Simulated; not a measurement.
Es+, configuration [Rn] 5f11 7s1 (the NIST ground configuration).

All-electron calculation, Dirac Kohn-Sham, BLYP, spin-unpolarised, spherical densities, finite nucleus; open shells fill j = l - 1/2 first; Fermi nuclear charge, rms radius 5.85 fm. Program: a radial shooting solver on a logarithmic mesh with Libxc functionals.

Energy parts (hartree):
part                       energy
total                 -33970.8554
kinetic                43416.0703
electron-nucleus      -89353.7292
Hartree                12518.0886
exchange-correlation    -551.2852

Orbitals (lengths in bohr, moments of r in powers of bohr):
\begin{tabular}{lrrrrr}
orbital & occ. & eigenvalue (hartree) & <r^4> & <r> & small-component weight \\ \hline
1s1/2 & 2 & -5093.595 & 1.315e-07 & 0.01220 & 1.51e-01 \\
2s1/2 & 2 & -979.0383 & 0.00001713 & 0.05032 & 3.62e-02 \\
2p1/2 & 2 & -947.9566 & 9.520e-06 & 0.04024 & 3.65e-02 \\
2p3/2 & 4 & -743.9891 & 0.00002059 & 0.05148 & 2.98e-02 \\
3s1/2 & 2 & -252.9261 & 0.0006080 & 0.1315 & 1.26e-02 \\
3p1/2 & 2 & -238.3903 & 0.0005066 & 0.1229 & 1.26e-02 \\
3p3/2 & 4 & -190.4981 & 0.0008866 & 0.1430 & 1.06e-02 \\
3d3/2 & 4 & -167.5192 & 0.0005500 & 0.1227 & 1.05e-02 \\
3d5/2 & 6 & -158.2444 & 0.0006420 & 0.1285 & 1.00e-02 \\
4s1/2 & 2 & -67.21870 & 0.01190 & 0.2839 & 4.70e-03 \\
4p1/2 & 2 & -60.45134 & 0.01185 & 0.2808 & 4.60e-03 \\
4p3/2 & 4 & -47.51041 & 0.01948 & 0.3193 & 3.84e-03 \\
4d3/2 & 4 & -36.78750 & 0.01957 & 0.3133 & 3.63e-03 \\
4d5/2 & 6 & -34.47707 & 0.02232 & 0.3243 & 3.45e-03 \\
4f5/2 & 6 & -20.34585 & 0.02107 & 0.3076 & 3.11e-03 \\
4f7/2 & 8 & -19.70833 & 0.02242 & 0.3129 & 3.04e-03 \\
5s1/2 & 2 & -15.52381 & 0.1960 & 0.5786 & 1.62e-03 \\
5p1/2 & 2 & -12.73979 & 0.2269 & 0.5963 & 1.52e-03 \\
5p3/2 & 4 & -9.41636 & 0.3786 & 0.6775 & 1.23e-03 \\
5d3/2 & 4 & -5.33357 & 0.5913 & 0.7428 & 1.02e-03 \\
5d5/2 & 6 & -4.84107 & 0.6880 & 0.7708 & 9.52e-04 \\
5f5/2 & 6 & -0.43286 & 6.341 & 1.139 & 4.88e-04 \\
5f7/2 & 5 & -0.36754 & 8.145 & 1.188 & 4.59e-04 \\
6s1/2 & 2 & -2.35434 & 4.901 & 1.281 & 3.87e-04 \\
6p1/2 & 2 & -1.53334 & 8.095 & 1.432 & 3.07e-04 \\
6p3/2 & 4 & -1.02903 & 17.23 & 1.717 & 2.11e-04 \\
6d3/2 & 0 & -0.24705 & 201.3 & 2.938 & 6.69e-05 \\
6d5/2 & 0 & -0.22552 & 264.7 & 3.152 & 5.67e-05 \\
7s1/2 & 1 & -0.34966 & 298.3 & 3.539 & 4.62e-05 \\
7p1/2 & 0 & -0.22120 & 747.8 & 4.422 & 2.87e-05 \\
7p3/2 & 0 & -0.18068 & 1354 & 5.159 & 2.22e-05 \\
\end{tabular}

The highest occupied level is 7s1/2 at -9.515 eV. The electron density at the nucleus is 1.121e+07 e/bohr^3. Summed over all electrons, <r^2> = 68.48 bohr^2, which gives a Langevin (diamagnetic) susceptibility term of -54.2 x 10^-6 cm^3/mol. The density falls to 0.001 e/bohr^3 at r = 4.40 bohr.

The calculation behind this needed 0.19 s of wall time on one thread (processor not recorded).
